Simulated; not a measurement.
A set of 12 reactions (ligand exchange), with CCSD(T)/CBS values in kJ/mol:

| reaction | ΔE |
| --- | --- |
| `CB(O)[SiH]1CO1` + `N[SiH3]` → `[SiH3]N[SiH]1CO1` + `CBO` | -102.0 |
| `[CH3][GeH2][C]#C[SiH](C)F` + HCl → `C[SiH](F)Cl` + `C#[C][GeH2][CH3]` | -64.6 |
| `CO[SiH](Cl)O[SiH3]` + `O[Si]1(O)CO1` → `O[Si]1(O[SiH3])CO1` + `CO[SiH](O)Cl` | 1.3 |
| `CB(O)[SiH3]` + `OCS[SiH3]` → `[SiH3]OCS[SiH3]` + `CBO` | -106.4 |
| `BC1[SiH2][Se]1` + `CC(N)F` → `BNC(C)F` + `C1[SiH2][Se]1` | -98.0 |
| `[OH][In]([F])[F]` + HBr → `[OH][In]([F])[Br]` + H–F | -87.6 |
| `OCB(F)[SiH2]Cl` + HBr → `OCB(F)Br` + `[SiH3]Cl` | -111.1 |
| `B[O][Ga]([Cl])[O][SiH3]` + `CSC=N` → `BN=CSC` + `[OH][Ga]([Cl])[O][SiH3]` | 15.8 |
| `[CH3][GeH2][Se]C` + CH₃NH₂ → `C[NH][GeH2][CH3]` + `C[SeH]` | 60.5 |
| `[CH3][In]([F])[F]` + HCl → `[F][In]([F])[Cl]` + CH₄ | -97.2 |
| `O[SiH2][SiH2]F` + `O[SiH]1C=C1` → `O[SiH2]O[SiH]1C=C1` + `F[SiH3]` | -142.1 |
| `C[O][Zr]([OH])([OH])[SH]` + H₂S → `[OH][Zr]([OH])([SH])[SH]` + CH₃OH | 39.7 |

Isolated molecules relaxed with PBE0-D4/def2-TZVP; ΔE leaves out vibrations. CBS: MP2 limit from def2 TZ/QZ plus the TZ coupled-cluster correction, frozen cores. This one scheme is used for every species. Functionals use def2-TZVPP. B3LYP here is the variant with VWN-RPA as its local correlation; programs differ in this. def2 core potentials past Kr. For Br, Ga, Ge, In, Se, Zr outer-core shells are correlated without core-valence functions, which leaves a few kJ/mol of doubt a bond. Scalar relativity is left out up to krypton. One conformer a species, not always the lowest.

Task: Give the mean, mean absolute and largest difference (level minus CCSD(T)/CBS, kJ/mol) for: PBE-D4, r2SCAN-D4, B3LYP-D4, ωB97X-V, ωB97M-V, r2SCAN, B3LYP, HF/def2-TZVPP, MP2/def2-TZVPP, CCSD(T)/def2-TZVPP, HF/def2-QZVPP, MP2/def2-QZVPP, SCS-MP2/def2-QZVPP, MP2/CBS(def2). (Estimate.)

Result: the program gave:
```csv
level,mean,mean absolute,largest
PBE-D4,6.8,11.4,27.9
r2SCAN-D4,0.9,4.9,-13.8
B3LYP-D4,0.9,3.7,-9.6
ωB97X-V,1.7,3.9,10.4
ωB97M-V,-0.3,1.9,6.3
r2SCAN,0.7,5.3,-14.0
B3LYP,0.4,4.4,11.1
HF/def2-TZVPP,-7.8,12.7,-27.9
MP2/def2-TZVPP,-2.5,3.5,-9.1
CCSD(T)/def2-TZVPP,0.8,2.1,-4.1
HF/def2-QZVPP,-8.1,13.3,-28.5
MP2/def2-QZVPP,-3.0,3.9,-9.7
SCS-MP2/def2-QZVPP,-2.8,4.6,-12.6
MP2/CBS(def2),-3.2,4.6,-10.2
```

The largest T1 diagnostic in the set is 0.018, for `[OH][In]([F])[F]` (customary mark 0.02).

CCSD(T)/CBS is a level of theory with its own doubt, and the functionals carry their triple-zeta basis error, so these figures describe this set and don't rank the functionals.

Wall-clock times of runs on species here (2 to 16 atoms): PBE-D4/def2-TZVPP single point (45 runs), 0.2 to 11 s each on 2 to 4 threads, plus one NVIDIA H100 GPU for 4 of the runs; B97M-V/def2-TZVPP single point (35 runs), 0.45 to 30 s each on 2 to 4 threads, plus one NVIDIA H100 GPU for 2 of the runs; CCSD(T)/def2-QZVPP single point (10 runs), 0.75 to 87 s each on 2 to 4 threads, plus one NVIDIA H100 GPU for one of the runs; PBE0-D4/def2-TZVP vibrational analysis (35 runs), 1.2 s to 7.1 min each on 2 to 4 threads, plus one NVIDIA H100 GPU for 3 of the runs. They ran on various AMD EPYC, Arm Neoverse and Intel Xeon processors (where recorded). Some hosts and some GPUs were shared with other jobs. The program was a development build.
